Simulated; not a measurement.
In4+, 45 electrons, occupied as [Kr] 4d9 (the NIST ground configuration).

All-electron calculation, scalar-relativistic Kohn-Sham, r2SCAN, spin-polarised, spherical densities, finite nucleus; open shells are filled with parallel spins first (spin-orbit coupling, left out, can overturn this in heavy ions); meta-GGA in the generalised Kohn-Sham scheme; Fermi nuclear charge, rms radius 4.6156 fm. Program: a radial shooting solver on a logarithmic mesh with Libxc functionals.

Energy parts (eV):
| part | energy |
|---|---|
| total | -159956.812 |
| kinetic | 166729.935 |
| electron-nucleus | -384572.444 |
| Hartree | 62202.625 |
| exchange-correlation | -4316.928 |

Orbitals (lengths in bohr, moments of r in powers of bohr):
| orbital | occ. | eigenvalue (eV) | <1/r> | <r> |
|---|---|---|---|---|
| 1s up | 1 | -27855.55 | 51.85 | 0.02972 |
| 1s down | 1 | -27855.55 | 51.85 | 0.02972 |
| 2s up | 1 | -4228.042 | 11.83 | 0.1285 |
| 2s down | 1 | -4227.673 | 11.83 | 0.1285 |
| 2p up | 3 | -3796.988 | 11.38 | 0.1122 |
| 2p down | 3 | -3796.714 | 11.38 | 0.1122 |
| 3s up | 1 | -848.2260 | 4.196 | 0.3478 |
| 3s down | 1 | -848.1430 | 4.196 | 0.3478 |
| 3p up | 3 | -706.0297 | 3.990 | 0.3465 |
| 3p down | 3 | -705.9051 | 3.989 | 0.3465 |
| 3d up | 5 | -485.8149 | 3.754 | 0.3242 |
| 3d down | 5 | -485.5414 | 3.753 | 0.3242 |
| 4s up | 1 | -171.6041 | 1.631 | 0.8462 |
| 4s down | 1 | -170.4453 | 1.632 | 0.8459 |
| 4p up | 3 | -128.7961 | 1.483 | 0.9138 |
| 4p down | 3 | -127.6155 | 1.484 | 0.9139 |
| 4d up | 5 | -66.1180 | 1.197 | 1.103 |
| 4d down | 4 | -64.9770 | 1.195 | 1.107 |
| 5s up | 0 | -44.3294 | 0.6308 | 2.071 |
| 5s down | 0 | -43.8428 | 0.6248 | 2.086 |
| 5p up | 0 | -34.3766 | 0.5403 | 2.390 |
| 5p down | 0 | -34.0645 | 0.5349 | 2.408 |

The highest occupied level is 4d down at -64.977 eV. The electron density at the nucleus is 1.794e+05 e/bohr^3 (large components only). For comparison, the ionisation energy in NIST's Atomic Spectra Database is 69 eV (semi-empirical). In exact Kohn-Sham theory the highest level is minus the ionisation energy, but local and semilocal functionals leave it too shallow, through self-interaction and a potential that decays too fast; potentials with the right tail come closer. Spin moment in Bohr magnetons: 1.

Run on one thread of a shared host, so times are rough (Arm Neoverse N1): 0.24 s of CPU time, 0.24 s wall, 12 iterations on 2189 mesh points.
